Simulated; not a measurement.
**Correcting a cheap level on molecular compounds of S**

The vertical ionisation energy (cation less neutral) in eV of 7 molecular compounds of S: x at PBE-D4/def2-TZVPP, y at CCSD(T)/def2-TZVPP. Shapes, held fixed at every level: PBE0-D4/def2-TZVP. Flexible molecules stand in one conformer, not always the lowest. Programs: an electronic-structure code.

| molecule | x (eV) | y (eV) |
| --- | --- | --- |
| C5H12S (tert-butyl methyl sulfide) | 8.19 | 8.36 |
| C2H8S2Si (SMILES C[SiH2]SSC) | 8.48 | ? |
| C2H6S (dimethyl sulfide) | 8.50 | 8.64 |
| C5H13AlS (SMILES CC(C)[S][Al]([CH3])[CH3]) | 8.57 | 8.83 |
| CH4S2 (methyl hydrodisulfide) | 9.02 | 9.21 |
| C2F6S (bis(trifluoromethyl) sulfide) | 10.79 | 11.20 |
| Si2SF6 (SMILES F[Si](F)(F)S[Si](F)(F)F) | 11.23 | 11.54 |

Problem. Fit y = c + s·x to the known rows and predict y for C2H8S2Si.

Solution. 
1. Means of the 6 rows: x = 9.3833, y = 9.630.
2. Σ(Δx)² = 8.3867, Σ(Δx·Δy) = 8.9289, so the slope is 8.9289/8.3867 = 1.0646.
3. Intercept: 9.630 − (1.0646) × 9.3833 = -0.359. The largest residual of the fit is 0.072.
4. C2H8S2Si: -0.359 + 1.0646 × 8.48 = 8.67 eV.

CCSD(T)/def2-TZVPP gives 8.72 eV, so the prediction is off by -0.05 eV, within the largest residual. Uncorrected, PBE-D4/def2-TZVPP misses C2H8S2Si by -0.24 eV, and the other rows by 0.25 on average. The line removes about 80 % of this miss. Left out in turn, the other rows are missed by 0.07 eV on average, so much of the error is systematic among these molecules. Cations run unrestricted.

Time and hardware: 14 timed runs behind this (inputs of 7 to 20 atoms) took 1.9 to 27 s of wall time each (median 8.8 s), on 2 to 3 threads of AMD EPYC 7R13 (where recorded), plus one NVIDIA H100 GPU for 10 of the runs. Some hosts and some GPUs were shared, so the times are rough. The program was a development build.
